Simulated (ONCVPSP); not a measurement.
**Hardness and transferability of assorted potentials**

Generated with ld1.x 7.5 (TM, RRKJ, ultrasoft, PAW), atompaw 4.2 or ONCVPSP 4.0.1. The cutoff is in Ry: for ld1.x and atompaw files where the sum of valence levels is converged to 10 mRy in a Bessel basis, for ONCV files where the hardest occupied wave has 1 mHa per electron of residual kinetic energy. The error is the largest all-electron minus pseudo excitation energy over each file’s own test configurations (ionisations up to +4, promotions, holes and added fractions of an electron), all of which were solved. The labels leave out finer settings (local radius, basis sizes, second energies), which also bear on the numbers. Spin-polarised tests are not counted. The rows are a selection from randomly drawn settings: files with unsolved tests, undetermined cutoffs or missed reference levels are left out.

A true bound ghost makes a file unfit for plane-wave use even where its test errors are small: the radial tests pick states by their node count and pass the ghost by.

```csv
element,potential,cutoff (Ry),largest error (meV),bound ghosts
Kr,"ONCV, PBEsol, fully relativistic, rc 1.35/1.35/0.95 (spd), local smoothed, core correction no, reference 3d10 4s2 4p5.75, qcut 3.8/6.5/19.4, projectors 2/1/2",277,+23,none
Pm,"ONCV, PBE, non-relativistic, rc 3.85/4.20/2.80 (spd), local smoothed, core correction no, reference 5d1 6s1, qcut 1.9/1.7/6.6, projectors 2/2/2",16,+184,none
Re,"ONCV, LDA (Perdew-Wang 92), scalar-relativistic, rc 2.00/1.90/1.65 (spd), local smoothed, core correction yes, reference 5s2 5p6 5d5 6s0.5, qcut 4.7/8.4/5.2, projectors 2/2/2",32,-4.0,none
```

(1) Fill in the row for Po: ONCV, PBE, scalar-relativistic, rc 1.80/1.80 (sp), local smoothed, core correction yes, reference 6s2 6p4, qcut 2.8/4.7, projectors 2/3.

(2) Fill in the row for Pb: ONCV, PBE, scalar-relativistic, rc 2.32/2.60/1.25 (spd), local smoothed, core correction yes, reference 5d10 6s2 6p1, qcut 3.4/3.8/7, projectors 2/2/2.

## Answers

(1) cutoff 50 Ry, largest error -197 meV, bound ghosts: s, p.

(2) cutoff 48 Ry, largest error -9.5 meV, bound ghosts: s, p.

Run times: 5 timed runs behind this took 3.6 to 5.9 s of wall time each (median 4.2 s), on one thread (processor not recorded).
